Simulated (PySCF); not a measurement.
**A series of derivatives of CC(Cl)C=CO[SiH3]**

Parent skeleton `[CH3:1][CH:2]([Cl:3])[CH:4]=[CH:5][O:6][SiH3:7]`; one hydrogen on atom 4 is replaced by X. Hydrogens on one atom are averaged.

- PBE0/pcSseg-1 with gauge-including orbitals
- structure optimised with GFN2-xTB
- code: PySCF 2.14
- rapidly exchanging positions averaged, gas phase, non-relativistic Hamiltonian, single conformer

Shifts are taken against calculated references (same method and geometry level): 13C (186.93 ppm), 29Si (349.16 ppm), 1H (31.72 ppm) against TMS; 35Cl (949.78 ppm) vs HCl; 17O (336.08 ppm) against H2O.

Question: Order these by the shift of C1, most shielded first.
A. X = isopropenyl
B. X = CHO
C. X = OSiH3
D. X = CHCl2

Answer: C (22.8 ppm), A (24.7 ppm), D (27.9 ppm), B (33.4 ppm).

Question: Order these by the shift of C2, most shielded first.
A. X = cPr
B. X = CH2OH
C. X = COCH3
D. X = OSiH3
E. X = CH2SiH3

Answer: C (54.4 ppm), B (56.4 ppm), A (58.4 ppm), D (61.2 ppm), E (66.2 ppm).

Question: Order these by the shift of C5, most shielded first.
A. X = CH2OH
B. X = isopropenyl
C. X = cPr
D. X = COCH3
E. X = OSiH3
F. X = CHO

Answer: E (134.5 ppm), C (136.6 ppm), A (142.8 ppm), B (146.7 ppm), D (163.8 ppm), F (177.4 ppm).

Experimental scales use liquid or dissolved standards, which lie at an offset from isolated H2O (liquid H2O: subtract about 36 ppm).

Time and hardware: 8 timed runs behind this (PBE0/pcSseg-1 NMR shielding; inputs of 18 to 23 atoms) took 46 s to 2 min of wall time each (median 66 s), on one thread of Arm Neoverse N1 or Arm Neoverse V1. The hosts were shared, so the times are rough.
